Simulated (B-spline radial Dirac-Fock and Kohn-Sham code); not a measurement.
**Ionisation of each subshell: O²⁺**

System: oxygen as O²⁺ in the configuration 1s2 2s2 2p2, inside a Watson sphere of charge -2 and radius 3 Å (a model of the Madelung potential; inside it an electron's potential energy is raised by 9.6 eV); nuclear rms radius 2.6991 fm (A = 16).

The run's input, task.json:

```json
{"items": [{
  "Z": 8,
  "q": 2,
  "cfg": [[1, 0, 2], [2, 0, 2], [2, 1, 2]],
  "A": 16,
  "rrms": 2.6991,
  "watson": [-2, 3.0],
  "do": ["binding"]
}]}
```

Run with: `python xray_run.py task.json out`

Level of theory: relaxed Dirac-Fock hole states (ΔSCF) with Breit and QED corrections and a finite nucleus; a radial finite-basis atomic code. Electron correlation is not included. Energies are counted from the vacuum level.

All terms are in eV, carry their sign (relaxation lowers the binding energy) and add up to the binding energy; ⟨r⟩ is the mean radius of the orbital in the initial state.

```tsv
subshell	−ε (Koopmans)	relaxation	Breit	QED	binding energy	⟨r⟩ (bohr)
K	596.9	-10.66	-0.17	-0.05	586.1	0.198
L1	58.07	-1.07	-0.01	0.00	56.99	1.032
L2,3	44.67	-1.11	-0.01	0.00	43.56	0.992
```

For the deepest level, K (1s), the Breit terms make up -0.028 % of the binding energy, QED -0.009 % and orbital relaxation -1.819 %.

Values without a named source are computed, but for edge energies of neutral atoms, which are taken from tables.
